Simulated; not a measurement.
Numerical settings for the seaborgium ion Sg3+, [Rn] 5f14 6d3. Calculated with a radial shooting solver on a logarithmic mesh with Libxc functionals: scalar-relativistic Kohn-Sham, SCAN, spin-polarised, spherical densities, finite nucleus; open shells are filled with parallel spins first (spin-orbit coupling, left out, can overturn this in heavy ions); meta-GGA in the generalised Kohn-Sham scheme; Fermi nuclear charge, rms radius 5.97 fm (estimated from 0.836 A^(1/3) + 0.57 fm). The defaults (mesh step 0.008 in ln r, mesh end at 40 bohr or more with all orbitals vanishing there, Anderson mixing 0.5 over 9 steps, residual threshold near 1e-9 with the energy settled to 1e-9 hartree or 1e-11 of itself, here a cap of 75 iterations) give E = -40458.568 hartree and 6d at -30.334 eV in 12 iterations. Run on one thread of a shared host, so times are rough (Intel(R) Xeon(R) 6975P-C): 0.24 s of CPU time, 0.24 s wall, 12 iterations on 2259 mesh points. Changes against that run (0 stands for a change within the tolerance of the run):

setting                     iterations  converged  E (mhartree)  e(6d) (meV)  CPU (s)
mesh step in ln r 0.003             12        yes        +0.186        -0.02     0.63
mesh step in ln r 0.05              12        yes         -22.2       -0.224     0.05
mesh step in ln r 0.02              13        yes          -7.2     -0.00565     0.11
mesh end (bohr) 12                  12        yes       -0.0109            0     0.23
mesh end (bohr) 8                   12        yes       +0.0221       +0.441     0.23
residual threshold 1e-16            75         no             0     -0.00287     0.59
residual threshold 1e-13            29        yes             0     -0.00287     0.37
mixing 0.2                          14        yes             0     +0.00925     0.28
linear mixing, mixing 1             75         no     +2.16e+05    -4.63e+05        4
linear mixing, mixing 0.05          75         no          -5.8         -173      1.7
mixing history 20                   12        yes             0      -0.0326     0.37
iteration cap 8                      8         no       -0.0737       -0.283     0.25

Settings that end as converged yet miss the energy by more than 1 mhartree: mesh step in ln r 0.05 (-0.0222 hartree); mesh step in ln r 0.02 (-0.0072 hartree). A mesh that ends early acts as a hard wall.
